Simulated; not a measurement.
The cluster B2O5H4. The state is a singlet with charge 0. Geometry PBE-D4/def2-SVP, basis def2-TZVP.

| atom | x (Å) | y (Å) | z (Å) |
| --- | --- | --- | --- |
| B1 | 1.1757 | 1.6397 | -1.0307 |
| B2 | -0.8981 | -1.5380 | 0.5447 |
| O3 | 0.7931 | 0.0573 | 0.6605 |
| O4 | -2.2207 | -1.8329 | 0.5778 |
| O5 | 0.8595 | 2.6091 | -0.1491 |
| O6 | 1.1620 | 0.2729 | -0.7394 |
| O7 | -0.6295 | -0.1735 | 0.6794 |
| H8 | 1.5154 | 1.8830 | -2.1695 |
| H9 | 0.6212 | 2.2061 | 0.7127 |
| H10 | 0.0059 | -2.3366 | 0.4234 |
| H11 | -2.3845 | -2.7871 | 0.4900 |

```csv
run,HOMO (eV),LUMO (eV)
A,-7.39,-2.19
B,-6.99,-2.47
C,-9.20,-0.84
D,-8.91,-1.01
E,-8.65,-1.41
```

B3LYP takes the VWN-RPA correlation. The structure holds 2 bonds between oxygen atoms, so isomers without such links may lie far lower. Another isomer (singlet) lies 4.17 eV lower at PBE0-D4/def2-TZVP; other spin states weren't run for this one.

Q: The runs used B3LYP, PBE, PBE0, r2SCAN, r2SCAN0. Estimate which is which.

A: A r2SCAN (0 % exact exchange); B PBE (0 % exact exchange); C r2SCAN0 (25 % exact exchange); D PBE0 (25 % exact exchange); E B3LYP (20 % exact exchange). Exact exchange lowers occupied and raises empty levels; among semilocal functionals meta-GGAs tend to open the gap a little, and such runs are hard to tell apart. The gap grows from 4.52 eV (PBE) to 8.36 eV (r2SCAN0).

Timing: 5 timed runs behind this (inputs of 11 atoms) took 2.6 to 5.5 s of wall time each (median 3.9 s), on 4 threads of Arm Neoverse V2. Of these: PBE-D4/def2-TZVP single point, 2.6 s; PBE0-D4/def2-TZVP single point, 3.9 s. The times give a sense of scale, and aren't a controlled comparison. The hosts were shared with other jobs. The program was a development build.
